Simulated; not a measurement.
Es26+, 73 electrons, occupied as [Xe] 4f14 5d5 (the NIST ground configuration).

Calculated with a radial shooting solver on a logarithmic mesh with Libxc functionals: Dirac Kohn-Sham, PBE, spin-unpolarised, spherical densities, point nucleus; open shells fill j = l - 1/2 first.

Energy parts (eV):
| part | energy |
|---|---|
| total | -918294.37 |
| kinetic | 1183951.29 |
| electron-nucleus | -2374723.95 |
| Hartree | 286702.09 |
| exchange-correlation | -14223.80 |

Orbitals (lengths in bohr, moments of r in powers of bohr; <r^-3> diverges for s and p1/2; r(max) is where P^2 peaks):
| orbital | occ. | eigenvalue (eV) | <r^2> | <r^-3> | <1/r> | r(max) |
|---|---|---|---|---|---|---|
| 1s1/2 | 2 | -139659.1 | 0.0002104 | - | 142.0 | 0.007033 |
| 2s1/2 | 2 | -27390.01 | 0.003062 | - | 36.48 | 0.04315 |
| 2p1/2 | 2 | -26479.27 | 0.002075 | - | 36.29 | 0.03012 |
| 2p3/2 | 4 | -20921.35 | 0.003233 | 46280 | 24.82 | 0.04002 |
| 3s1/2 | 2 | -7574.303 | 0.01988 | - | 13.13 | 0.1224 |
| 3p1/2 | 2 | -7163.989 | 0.01773 | - | 12.99 | 0.1128 |
| 3p3/2 | 4 | -5856.704 | 0.02375 | 11880 | 9.949 | 0.1323 |
| 3d3/2 | 4 | -5233.534 | 0.01765 | 2130 | 9.852 | 0.1011 |
| 3d5/2 | 6 | -4980.760 | 0.01922 | 1565 | 9.291 | 0.1061 |
| 4s1/2 | 2 | -2492.821 | 0.09024 | - | 5.648 | 0.2710 |
| 4p1/2 | 2 | -2304.560 | 0.08915 | - | 5.526 | 0.2664 |
| 4p3/2 | 4 | -1947.695 | 0.1144 | 3305 | 4.485 | 0.3029 |
| 4d3/2 | 4 | -1656.544 | 0.1111 | 567.4 | 4.317 | 0.2893 |
| 4d5/2 | 6 | -1592.503 | 0.1187 | 404.9 | 4.120 | 0.2994 |
| 4f5/2 | 6 | -1210.057 | 0.1062 | 105.5 | 3.891 | 0.2494 |
| 4f7/2 | 8 | -1192.126 | 0.1096 | 97.80 | 3.817 | 0.2537 |
| 5s1/2 | 2 | -1045.178 | 0.3456 | - | 2.663 | 0.5438 |
| 5p1/2 | 2 | -965.3084 | 0.3622 | - | 2.566 | 0.5533 |
| 5p3/2 | 4 | -861.0894 | 0.4452 | 989.9 | 2.198 | 0.6178 |
| 5d3/2 | 4 | -740.3794 | 0.4913 | 159.9 | 2.049 | 0.6409 |
| 5d5/2 | 1 | -722.4312 | 0.5163 | 115.0 | 1.983 | 0.6585 |

The highest occupied level is 5d5/2 at -722.43 eV. Summed over all electrons, <r^2> = 9.545 bohr^2, which gives a Langevin (diamagnetic) susceptibility term of -7.56 x 10^-6 cm^3/mol.

The run behind this took 0.16 s (wall time) on one thread (processor not recorded).
